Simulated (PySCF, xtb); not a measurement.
C4H10OSi, SMILES CC1([SiH2]O)CC1.

The structure is a stationary point at B3LYP-D3(BJ)/def2-SVP. This is a generated structure with no PubChem entry under its InChIKey; it may be hypothetical. The values are those of a single conformer.

These are IEF-PCM-PBE0/def2-SVP run with PySCF values and carry that method's errors.

The values are the electrostatic part of the solvation free energy, E(continuum) − E(gas) at the gas-phase geometry, in a cavity of scaled van der Waals radii (PySCF's table); cavitation and dispersion terms are not included. In vacuum the orbital gap is 8.74 eV. The dipole moment in vacuum is 1.83 D.

Computed values in water (ε = 78.36), acetonitrile (ε = 35.69), dichloromethane (ε = 8.93):
```
solvent              ε  ΔG(elec) (kcal/mol)  dipole (D)  gap (eV)
---------------  -----  -------------------  ----------  --------
water            78.36                 -4.4        2.33      8.81
acetonitrile     35.69                 -4.3        2.32      8.81
dichloromethane   8.93                 -3.7        2.24      8.80
```

For comparison, GFN2-xTB/ALPB(water) (xtb, at the GFN2-xTB geometry, all terms of that model) gives -3.8 kcal/mol.
